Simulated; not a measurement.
The numbers below are computed, except where a source is named.
Species: N III. Configuration: [He] 2s1.75 2p1 3s0.25 (fractional occupations, a model configuration).

Code: a radial shooting solver on a logarithmic mesh with Libxc functionals. Model: scalar-relativistic Kohn-Sham, AM05, spin-polarised, spherical densities, finite nucleus; open shells are filled with parallel spins first; Fermi nuclear charge, rms radius 2.5582 fm.

Energy parts (eV):
| part | energy |
|---|---|
| total | -1422.662 |
| kinetic | 1419.029 |
| electron-nucleus | -3180.520 |
| Hartree | 483.591 |
| exchange-correlation | -144.762 |

Orbitals (lengths in bohr, moments of r in powers of bohr; <r^-3> diverges for s and p1/2; r(90%) holds 90 % of the orbital's charge):
[
 {"orbital": "1s up", "occ.": "1", "eigenvalue (eV)": "-424.8951", "<r^4>": "0.01356", "<r>": "0.2305", "<r^-3>": "-", "r(90%)": "0.413"},
 {"orbital": "1s down", "occ.": "1", "eigenvalue (eV)": "-423.7908", "<r^4>": "0.01334", "<r>": "0.2298", "<r^-3>": "-", "r(90%)": "0.412"},
 {"orbital": "2s up", "occ.": "1", "eigenvalue (eV)": "-52.4225", "<r^4>": "4.351", "<r>": "1.152", "<r^-3>": "-", "r(90%)": "1.79"},
 {"orbital": "2s down", "occ.": "0.75", "eigenvalue (eV)": "-49.1207", "<r^4>": "4.793", "<r>": "1.177", "<r^-3>": "-", "r(90%)": "1.83"},
 {"orbital": "2p up", "occ.": "1", "eigenvalue (eV)": "-41.0172", "<r^4>": "4.658", "<r>": "1.106", "<r^-3>": "4.940", "r(90%)": "1.82"},
 {"orbital": "2p down", "occ.": "0", "eigenvalue (eV)": "-37.5937", "<r^4>": "5.435", "<r>": "1.142", "<r^-3>": "4.709", "r(90%)": "1.89"},
 {"orbital": "3s up", "occ.": "0.25", "eigenvalue (eV)": "-14.6277", "<r^4>": "239.9", "<r>": "3.338", "<r^-3>": "-", "r(90%)": "4.88"},
 {"orbital": "3p up", "occ.": "0", "eigenvalue (eV)": "-12.0807", "<r^4>": "334.4", "<r>": "3.584", "<r^-3>": "0.7658", "r(90%)": "5.31"}
]

The highest occupied level is 3s up at -14.628 eV. The configuration is held as typed, so some empty levels lie below it. Spin moment in Bohr magnetons: 1.5. The electron density at the nucleus is 211.1 e/bohr^3 (large components only). The density falls to 0.001 e/bohr^3 at r = 3.09 bohr.

Time and hardware: the run behind this took 0.08 s (wall time) on one thread (processor not recorded).
